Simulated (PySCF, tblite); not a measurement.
Compound: C5H8ClO2 (charge +1).
Structure used (GFN2-xTB), in Å, numbered top down from 1:
```xyz
16
C5H8ClO2 angstrom
C     -2.6221   -0.2775    0.0623
C     -1.2095    0.0960    0.1199
O     -0.7746    1.1762   -0.4024
C      0.6394    1.2846   -0.1792
C      0.9756   -0.0282    0.5629
C      1.8970   -0.9600   -0.2202
Cl     3.4502   -0.1032   -0.4671
O     -0.3333   -0.6339    0.7035
H     -3.0425   -0.2793    1.0715
H     -3.1785    0.4193   -0.5599
H     -2.7296   -1.2974   -0.3107
H      1.1449    1.3684   -1.1452
H      0.8262    2.1888    0.4046
H      1.3745    0.1325    1.5688
H      2.0916   -1.8749    0.3387
H      1.4833   -1.2022   -1.1999
```

Structure optimised with GFN2-xTB, isolated species.

Take the most abundant isotopes and a rigid rotor. The values belong to one conformer with, in the numbering `[CH3:1][C+:2]1[O:3][CH2:4][C@H:5]([CH2:6][Cl:7])[O:8]1`, C4–C5–C6–Cl7 62°.

**Question.** Give the principal moments of inertia and the rotational constants in GHz.

**Answer.** Ia = 96.71, Ib = 581.85, Ic = 639.68 u·Å²; 505379 MHz·u·Å²/I gives 5226, 868.6 and 790.1 MHz, that is A = 5.2257, B = 0.8686, C = 0.7901 GHz.

**Question.** Classify the top.

**Answer.** A near-prolate asymmetric top. Ray's parameter κ = (2B − A − C)/(A − C) = -0.965; −1 is the prolate and +1 the oblate limit.

**Question.** What does the inertial defect say?

**Answer.** Not planar: Δ = Ic − Ia − Ib = -38.88 u·Å². For a rigid frame Δ = −2 Σ m c², so Σ m c² = 19.44 u·Å² lies off the ab plane: 8.15 from hydrogen and 11.30 from heavier atoms. The atom farthest from that plane is 1.64 Å away.

Its lowest GFN2-xTB frequency is 18i cm⁻¹, too small to tell a flat minimum from a shallow saddle. Zero-point vibration and centrifugal distortion are left out.

These are computed values.

Run time: one of the runs behind this, the PBE0/pcSseg-1 NMR shielding run (16 atoms in its input), took 39 s on one thread (processor not recorded).
